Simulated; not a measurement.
Results of a calculation; reference values are marked as such.
All-electron atom: Po II in [Hg] 6p3 (the NIST ground configuration). Level of theory: scalar-relativistic Kohn-Sham, r2SCAN, spin-polarised, spherical densities, finite nucleus; open shells are filled with parallel spins first (spin-orbit coupling, left out, can overturn this in heavy ions); meta-GGA in the generalised Kohn-Sham scheme; Fermi nuclear charge, rms radius 5.5628 fm (a radial shooting solver on a logarithmic mesh with Libxc functionals).

Radial electron density D(r) = 4 pi r^2 rho(r):

r (bohr),D(r) (e/bohr),spin D(r)
0.0011,15.91,-0.000159
0.00128,19.63,-0.000194
0.001491,24.09,-0.000232
0.001735,29.39,-0.000275
0.002004,35.25,-0.000318
0.002333,42.38,-0.000362
0.002716,50.48,-0.000398
0.003162,59.50,-0.000416
0.003681,69.25,-0.000399
0.004285,79.46,-0.000321
0.004989,89.68,-0.000142
0.005808,99.32,0.000193
0.006761,107.7,0.000764
0.007871,114.0,0.00168
0.009163,117.6,0.00307
0.01067,118.1,0.00509
0.01242,115.8,0.00792
0.01446,111.4,0.0117
0.01683,106.9,0.0164
0.01959,104.6,0.0219
0.02263,106.5,0.0272
0.02634,114.2,0.0321
0.03067,127.5,0.0347
0.0357,143.1,0.0333
0.04156,155.9,0.0265
0.04838,160.6,0.0149
0.05633,154.8,0.00165
0.06557,141.5,-0.00693
0.07634,129.0,-0.00366
0.08887,126.1,0.0146
0.1035,135.1,0.0411
0.1204,147.8,0.0586
0.1402,150.5,0.0508
0.1632,135.2,0.0201
0.19,109.1,-0.00428
0.2212,89.50,0.0124
0.2555,87.70,0.0660
0.2974,97.93,0.111
0.3463,103.3,0.0883
0.4031,92.13,0.0171
0.4693,69.02,-0.00555
0.5463,46.99,0.0920
0.636,34.29,0.248
0.7404,29.48,0.303
0.8619,26.61,0.168
1.003,22.08,-0.0369
1.168,16.29,-0.0735
1.36,11.04,0.212
1.583,7.369,0.750
1.843,5.116,1.29
2.146,3.660,1.58
2.498,2.543,1.51
2.885,1.656,1.18
3.358,0.9199,0.743
3.91,0.4285,0.375
4.551,0.1618,0.149
5.299,0.04794,0.0457
6.168,0.01084,0.0106
7.181,0.001806,0.00178
8.36,0.0002124,0.000211

D(r) has 4 maxima, at r = 0.0102, 0.0480, 0.134, 0.341 bohr, and minima at 0.0199, 0.0854, 0.242 bohr, inside which lie 1.87, 10.96, 30.10 electrons.

Timing: the calculation behind this took 0.24 s (wall time) on one thread (processor not recorded).
